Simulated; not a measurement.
Mc, configuration [Rn] 5f14 6d10 7s1.5 7p3.5 (fractional occupations, a model configuration). All-electron calculation, Dirac Kohn-Sham, PBE, spin-unpolarised, spherical densities, finite nucleus; open shells fill j = l - 1/2 first; Fermi nuclear charge, rms radius 6.1 fm (estimated from 0.836 A^(1/3) + 0.57 fm). Program: a radial shooting solver on a logarithmic mesh with Libxc functionals.

Spin-orbit splittings of the eigenvalues, e(l+1/2) - e(l-1/2), with zeta = 2 splitting/(2l+1) and mean radii in bohr:

| shell | occ. | splitting (eV) | zeta (eV) | <r> j=l-1/2 | <r> j=l+1/2 |
|---|---|---|---|---|---|
| 2p | 6 | 12650 | 8432 | 0.02928 | 0.04324 |
| 3p | 6 | 3072 | 2048 | 0.09357 | 0.1185 |
| 3d | 10 | 505.8 | 202.3 | 0.1008 | 0.1074 |
| 4p | 6 | 883.1 | 588.7 | 0.2133 | 0.2583 |
| 4d | 10 | 138.2 | 55.26 | 0.2494 | 0.2611 |
| 4f | 14 | 41.01 | 11.72 | 0.2401 | 0.2455 |
| 5p | 6 | 257.7 | 171.8 | 0.4353 | 0.5223 |
| 5d | 10 | 35.75 | 14.30 | 0.5488 | 0.5740 |
| 5f | 14 | 7.935 | 2.267 | 0.6501 | 0.6654 |
| 6p | 6 | 57.42 | 38.28 | 0.9147 | 1.137 |
| 6d | 10 | 4.925 | 1.970 | 1.420 | 1.522 |
| 7p | 3.5 | 5.126 | 3.417 | 2.515 | 3.682 |

Timing: the calculation behind this needed 0.18 s of wall time on one thread (processor not recorded).
